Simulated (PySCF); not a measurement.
**`C12=C(F)C=CC=C1C=CN2`, C8H6FN**

Molfile (atoms numbered from 1):
```
C8H6FN
     RDKit          3D

 16 17  0  0  0  0  0  0  0  0999 V2000
   -0.3439    2.5753   -0.6117 F   0  0  0  0  0  0  0  0  0  0  0  0
   -0.5971    1.2693   -0.4684 C   0  0  0  0  0  0  0  0  0  0  0  0
   -1.8810    0.8005   -0.2831 C   0  0  0  0  0  0  0  0  0  0  0  0
   -2.1081   -0.5838   -0.1365 C   0  0  0  0  0  0  0  0  0  0  0  0
   -1.0688   -1.4989   -0.1732 C   0  0  0  0  0  0  0  0  0  0  0  0
    0.2446   -1.0290   -0.3616 C   0  0  0  0  0  0  0  0  0  0  0  0
    1.5356   -1.6473   -0.4526 C   0  0  0  0  0  0  0  0  0  0  0  0
    2.4501   -0.6424   -0.6429 C   0  0  0  0  0  0  0  0  0  0  0  0
    1.8073    0.5700   -0.6768 N   0  0  0  0  0  0  0  0  0  0  0  0
    0.4654    0.3647   -0.5083 C   0  0  0  0  0  0  0  0  0  0  0  0
   -2.7040    1.5168   -0.2535 H   0  0  0  0  0  0  0  0  0  0  0  0
   -3.1329   -0.9326    0.0091 H   0  0  0  0  0  0  0  0  0  0  0  0
   -1.2630   -2.5672   -0.0581 H   0  0  0  0  0  0  0  0  0  0  0  0
    1.7581   -2.7097   -0.3848 H   0  0  0  0  0  0  0  0  0  0  0  0
    3.5308   -0.6984   -0.7592 H   0  0  0  0  0  0  0  0  0  0  0  0
    2.2420    1.4718   -0.8041 H   0  0  0  0  0  0  0  0  0  0  0  0
  1  2  1  0
  2  3  1  0
  3  4  2  0
  4  5  1  0
  5  6  2  0
  6  7  1  0
  7  8  2  0
  8  9  1  0
  9 10  1  0
 10  2  2  0
 10  6  1  0
  3 11  1  0
  4 12  1  0
  5 13  1  0
  7 14  1  0
  8 15  1  0
  9 16  1  0
M  END
```

Method used: TDDFT CAM-B3LYP/aug-cc-pVDZ excited states, vertical, gas phase in PySCF 2.14.0. Geometry: PBE0-D3(BJ)/def2-SVP.

**Question.** Give the one- and two-photon strengths of the lowest singlets.

**Answer.** δ for parallel linear polarisation; σ at the peak of a Lorentzian of half width 0.1 eV, single beam; Ω is circular over linear.
| state | E (eV) | f | photon λ (nm) | δ (au) | σ (GM) | Ω | main |
| --- | --- | --- | --- | --- | --- | --- | --- |
| S1 | 5.02 | 0.049 | 494 | 25.8 | 0.24 | 1.12 | HOMO→LUMO+1 0.51, HOMO−1→LUMO+1 0.26 |
| S2 | 5.14 | 0.079 | 482 | 8.85 | 0.09 | 1.09 | HOMO→LUMO+1 0.38, HOMO−1→LUMO+1 0.31 |
| S3 | 5.24 | 0.002 | 474 | 27.4 | 0.28 | 1.50 | HOMO→LUMO 0.89 |
| S4 | 5.69 | 0.000 | 436 | 22.6 | 0.27 | 1.50 | HOMO→LUMO+2 0.83 |
| S5 | 5.76 | 0.009 | 430 | 80 | 0.97 | 1.50 | HOMO−1→LUMO 0.67, HOMO→LUMO+3 0.17 |
| S6 | 5.92 | 0.001 | 419 | 68.6 | 0.88 | 1.50 | HOMO→LUMO+3 0.62, HOMO−1→LUMO 0.19 |

Among these, the strongest one-photon state is S2, the strongest two-photon state S5, with a dipole change of 9.2 D (relaxed, norm of the difference vector).

Run time: the PySCF run behind this (16 atoms in its input) took 83 s of wall time on one thread of Arm Neoverse V2. The host was shared with other jobs.
